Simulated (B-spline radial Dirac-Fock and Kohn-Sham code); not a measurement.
Magnetic form factor of the 3d shell of Sg⁸²⁺

System: Sg⁸²⁺, [Ar] 3d6 (predicted ground configuration).

Model: Dirac-Fock orbitals of the configuration average with a finite nucleus. Program: a radial finite-basis atomic code. ⟨j_K⟩ is the integral of the 3d radial density with the spherical Bessel function j_K(4πsr), s = sin θ/λ.

```csv
s (Å⁻¹),⟨j0⟩,⟨j2⟩,⟨j4⟩
0,1.0000,0.0000,0.0000
0.03,0.9999,0.0000,0.0000
0.04,0.9998,0.0001,0.0000
0.05,0.9997,0.0001,0.0000
0.07,0.9995,0.0002,0.0000
0.09,0.9992,0.0003,0.0000
0.12,0.9985,0.0006,0.0000
0.15,0.9977,0.0009,0.0000
0.2,0.9959,0.0016,0.0000
0.26,0.9931,0.0028,0.0000
0.33,0.9889,0.0044,0.0000
0.43,0.9812,0.0075,0.0000
0.57,0.9672,0.0130,0.0001
0.74,0.9454,0.0216,0.0002
0.96,0.9098,0.0353,0.0005
1.25,0.8519,0.0572,0.0015
```

Radial moments of the shell: ⟨r²⟩ = 0.01392, ⟨r⁴⟩ = 0.0003253, ⟨r⁶⟩ = 1.146e-05 in powers of bohr.

Values without a named source are computed, but for edge energies of neutral atoms, which are taken from tables.
